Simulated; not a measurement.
Values are calculated unless marked as measured or tabulated.
Species: Tm III. Configuration: [Xe] 4f13.

Level of theory: Dirac Kohn-Sham, BP86, spin-unpolarised, spherical densities, point nucleus; open shells fill j = l - 1/2 first (a radial shooting solver on a logarithmic mesh with Libxc functionals).

Energy parts (hartree):
total: -13583.2976
kinetic: 15044.1185
electron-nucleus: -33636.2234
Hartree: 5297.2282
exchange-correlation: -288.4209

Orbitals (lengths in bohr, moments of r in powers of bohr; r(90%) holds 90 % of the orbital's charge):
| orbital | occ. | eigenvalue (hartree) | r(90%) | <r^4> |
|---|---|---|---|---|
| 1s1/2 | 2 | -2177.099 | 0.0363 | 8.074e-07 |
| 2s1/2 | 2 | -367.5196 | 0.131 | 0.0001243 |
| 2p1/2 | 2 | -350.3100 | 0.116 | 0.00007586 |
| 2p3/2 | 4 | -314.2718 | 0.126 | 0.0001046 |
| 3s1/2 | 2 | -83.00413 | 0.324 | 0.004691 |
| 3p1/2 | 2 | -75.43491 | 0.316 | 0.004198 |
| 3p3/2 | 4 | -67.82567 | 0.335 | 0.005333 |
| 3d3/2 | 4 | -54.91951 | 0.307 | 0.003726 |
| 3d5/2 | 6 | -53.25694 | 0.313 | 0.004011 |
| 4s1/2 | 2 | -16.77430 | 0.716 | 0.1143 |
| 4p1/2 | 2 | -13.73146 | 0.737 | 0.1279 |
| 4p3/2 | 4 | -12.01434 | 0.784 | 0.1632 |
| 4d3/2 | 4 | -7.01146 | 0.851 | 0.2260 |
| 4d5/2 | 6 | -6.69928 | 0.868 | 0.2449 |
| 4f5/2 | 6 | -0.67065 | 1.38 | 2.358 |
| 4f7/2 | 7 | -0.62659 | 1.43 | 2.727 |
| 5s1/2 | 2 | -2.49832 | 1.78 | 4.366 |
| 5p1/2 | 2 | -1.67773 | 2.04 | 7.517 |
| 5p3/2 | 4 | -1.46620 | 2.21 | 10.23 |
| 5d3/2 | 0 | -0.49930 | 3.69 | 79.73 |
| 5d5/2 | 0 | -0.48539 | 3.79 | 88.06 |
| 6s1/2 | 0 | -0.54159 | 4.73 | 213.5 |
| 6p1/2 | 0 | -0.38749 | 5.83 | 488.6 |
| 6p3/2 | 0 | -0.36334 | 6.18 | 618.9 |

The highest occupied level is 4f7/2 at -17.051 eV. Summed over all electrons, <r^2> = 36.59 bohr^2, which gives a Langevin (diamagnetic) susceptibility term of -29 x 10^-6 cm^3/mol. For comparison, the ionisation energy in NIST's Atomic Spectra Database is 23.66 eV (semi-empirical). In exact Kohn-Sham theory the highest level is minus the ionisation energy, but local and semilocal functionals leave it too shallow, through self-interaction and a potential that decays too fast; potentials with the right tail come closer. The density falls to 0.001 e/bohr^3 at r = 3.31 bohr.

Run on one thread of a shared host, so times are rough (Arm Neoverse V2): 0.19 s of CPU time, 0.19 s wall, 15 iterations on 2587 mesh points.

Beside tabulated values, note that spin-unpolarised runs miss the spin-polarisation part of the exchange energy of open shells.
